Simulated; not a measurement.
The same molecule with X = F, Cl, Br. PBE0-D4/def2-TZVP geometries, multiplicity 1.

Scalar relativity is left out up to krypton.

```json
{"X": "F", "molecule": "`FC1O[SiH2]1`", "mean X–C bond length / Å": "1.360", "HOMO–LUMO gap (PBE/def2-TZVPP) / eV": "4.60", "HOMO–LUMO gap (B3LYP/def2-TZVPP) / eV": "6.30", "HOMO energy (PBE0/def2-TZVPP) / eV": "-7.65"}
{"X": "Br", "molecule": "`BrC1O[SiH2]1`", "mean X–C bond length / Å": "1.934", "HOMO–LUMO gap (PBE/def2-TZVPP) / eV": "4.22", "HOMO–LUMO gap (B3LYP/def2-TZVPP) / eV": "5.81", "HOMO energy (PBE0/def2-TZVPP) / eV": "-7.39"}
```

Q: Give the row for X = Cl, `ClC1O[SiH2]1`. (Best estimate.)

A: the program gave:
```tsv
X	molecule	mean X–C bond length / Å	HOMO–LUMO gap (PBE/def2-TZVPP) / eV	HOMO–LUMO gap (B3LYP/def2-TZVPP) / eV	HOMO energy (PBE0/def2-TZVPP) / eV
Cl	`ClC1O[SiH2]1`	1.764	4.41	6.04	-7.51
```

From F to Br the mean X–C bond length rises at each step, by 0.574 Å in all; the HOMO–LUMO gap (PBE/def2-TZVPP) falls at each step, by 0.38 eV in all; the HOMO–LUMO gap (B3LYP/def2-TZVPP) falls at each step, by 0.49 eV in all; the HOMO energy (PBE0/def2-TZVPP) rises at each step, by 0.26 eV in all. Bonds lengthen as the atom grows down the group.

B3LYP here is the variant with VWN-RPA as its local correlation; programs differ in this.

Spin–orbit coupling is left out; it splits and shifts lone-pair levels of the heavy atoms by tenths of an eV.

Positive LUMOs are unbound, so they and the gaps depend on the basis.

Wall-clock times of runs on species here (7 atoms): PBE0-D4/def2-TZVPP single point (3 runs), 2.2 to 2.9 s each; PBE0-D4/def2-TZVP relaxation (3 runs), 21 to 31 s each; PBE0-D4/def2-TZVP vibrational analysis (3 runs), 76 s to 1.8 min each. They ran on 2 threads of various AMD EPYC and Arm Neoverse processors. The hosts were shared, so the times are rough. The program was a development build.
